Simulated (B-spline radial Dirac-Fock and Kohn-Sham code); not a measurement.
## X-ray scattering factor of Po³⁹⁺

System: polonium as Po³⁹⁺, configuration 1s2 2s2 2p6 3s2 3p6 3d10 4s2 4p6 4d9.

The run's input, task.json:

```json
{"items": [{
  "Z": 84,
  "q": 39,
  "cfg": [[1, 0, 2], [2, 0, 2], [2, 1, 6], [3, 0, 2], [3, 1, 6], [3, 2, 10], [4, 0, 2], [4, 1, 6], [4, 2, 9]],
  "A": 209,
  "rrms": 5.5628,
  "do": ["scatter"],
  "s": [0.0, 0.09, 0.11, 0.13, 0.15, 0.19, 0.23, 0.27, 0.33, 0.4, 0.48, 0.58, 0.7, 0.85, 1.03, 1.24, 1.5, 1.81, 2.19, 2.65, 3.2, 3.87, 4.67],
  "pz": [0, 0.1, 0.2, 0.3, 0.4, 0.5, 0.6, 0.8, 1.0, 1.2, 1.4, 1.6, 1.8, 2.0, 2.5, 3.0, 4.0, 5.0, 7.0, 10.0, 15.0, 20.0, 30.0, 40.0, 60.0, 100.0],
  "hv_scatter": [2000, 10000, 20000, 30000, 100000, 200000, 500000, 1000000]
}]}
```

Launch: `python xray_run.py task.json out`

These are calculated numbers from a B-spline atomic structure program; the model is Dirac-Fock orbitals of the configuration average with a finite nucleus. f₀ is the Fourier transform of the spherical electron density, S the Waller-Hartree incoherent function, and s = sin θ/λ.

| s (Å⁻¹) | f₀ | S |
| --- | --- | --- |
| 0 | 45.000 | 0.000 |
| 0.09 | 44.816 | 0.151 |
| 0.11 | 44.726 | 0.225 |
| 0.13 | 44.618 | 0.313 |
| 0.15 | 44.492 | 0.415 |
| 0.19 | 44.190 | 0.661 |
| 0.23 | 43.821 | 0.958 |
| 0.27 | 43.388 | 1.303 |
| 0.33 | 42.626 | 1.903 |
| 0.4 | 41.582 | 2.709 |
| 0.48 | 40.212 | 3.741 |
| 0.58 | 38.289 | 5.144 |
| 0.7 | 35.776 | 6.910 |
| 0.85 | 32.505 | 9.125 |
| 1.03 | 28.685 | 11.674 |
| 1.24 | 24.718 | 14.434 |
| 1.5 | 20.827 | 17.547 |
| 1.81 | 17.599 | 20.842 |
| 2.19 | 15.021 | 24.207 |
| 2.65 | 12.717 | 27.338 |
| 3.2 | 10.263 | 30.142 |
| 3.87 | 7.783 | 32.765 |
| 4.67 | 5.922 | 35.183 |

f₀ starts at the number of electrons, 45, and has fallen to half at s ≈ 1.39 Å⁻¹. The sum of ⟨r²⟩ over the electrons is 3.090 bohr².
